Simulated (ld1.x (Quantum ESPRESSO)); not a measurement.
## Logarithmic derivatives: Ge (Z = 32), TM

```
Element                 : germanium
Generator               : ld1.x (Quantum ESPRESSO) 7.5
Type                    : norm-conserving Troullier–Martins (Kleinman–Bylander form)
Functional              : PBE
Relativity              : non-relativistic
Frozen core             : [Ar]
Valence charge          : 14
Reference configuration : 3d10 4s2 4p1 (charge +1)
Partial waves           : 4s (bound): rc 1.45 bohr; 4p (bound): rc 1.55 bohr; 3d (bound): rc 0.95 bohr
Local potential         : all-electron potential smoothed inside 1.15 bohr (lloc = -1)
Core correction         : none
```

The phase is arctan(r·u′/u) with u = r·R(r), unwrapped; energies in Ry, scanned from -5 to 5 Ry. A pole is an energy at which the radial function vanishes at the test radius. The pseudo phase is shifted by a multiple of π to meet the all-electron one at the reference energy, and phase errors are pseudo minus all-electron; the curves can meet again beyond the range given. Levels narrower than the energy grid can be missing from the lists of poles.

For each channel, where are the poles, and over which energies does the pseudopotential scatter like the atom?

| channel | radius (bohr) | reference energy (Ry) | poles, all-electron | poles, pseudo | unbroken range about the reference energy with phases within 0.05 rad | phase error 1 Ry above the reference energy (rad) |
| --- | --- | --- | --- | --- | --- | --- |
| s | 1.70 | -1.43 | 4.49 | -4.30, 4.41 | above -3.8 | +0.005 |
| p | 1.70 | -0.83 | none | 2.29 | below 0.1 | -0.057 |
| d | 1.70 | -2.88 | -2.60 | -2.60 | below 1.7 | +0.002 |

Note: ghost state, extra bound levels that the all-electron valence spectrum of the same l lacks: s at -59.0 eV. A true bound ghost makes a file unfit for plane-wave use.

Phases in the p channel:

```json
{"E (Ry)": "-5.00", "all-electron": "1.267", "pseudo": "1.252"}
{"E (Ry)": "-4.48", "all-electron": "1.243", "pseudo": "1.228"}
{"E (Ry)": "-3.96", "all-electron": "1.214", "pseudo": "1.200"}
{"E (Ry)": "-3.44", "all-electron": "1.178", "pseudo": "1.165"}
{"E (Ry)": "-2.92", "all-electron": "1.131", "pseudo": "1.120"}
{"E (Ry)": "-2.40", "all-electron": "1.070", "pseudo": "1.060"}
{"E (Ry)": "-1.88", "all-electron": "0.983", "pseudo": "0.976"}
{"E (Ry)": "-1.36", "all-electron": "0.855", "pseudo": "0.851"}
{"E (Ry)": "-0.84", "all-electron": "0.652", "pseudo": "0.652"}
{"E (Ry)": "-0.32", "all-electron": "0.326", "pseudo": "0.316"}
{"E (Ry)": "0.20", "all-electron": "-0.138", "pseudo": "-0.198"}
{"E (Ry)": "0.72", "all-electron": "-0.598", "pseudo": "-0.730"}
{"E (Ry)": "1.24", "all-electron": "-0.919", "pseudo": "-1.101"}
{"E (Ry)": "1.76", "all-electron": "-1.118", "pseudo": "-1.350"}
{"E (Ry)": "2.28", "all-electron": "-1.245", "pseudo": "-1.565"}
{"E (Ry)": "2.80", "all-electron": "-1.332", "pseudo": "-1.865"}
{"E (Ry)": "3.32", "all-electron": "-1.394", "pseudo": "-2.680"}
{"E (Ry)": "3.84", "all-electron": "-1.442", "pseudo": "-3.853"}
{"E (Ry)": "4.36", "all-electron": "-1.480", "pseudo": "-4.238"}
{"E (Ry)": "4.88", "all-electron": "-1.511", "pseudo": "-4.392"}
```

The run behind this took 1.2 s on one thread (processor not recorded).
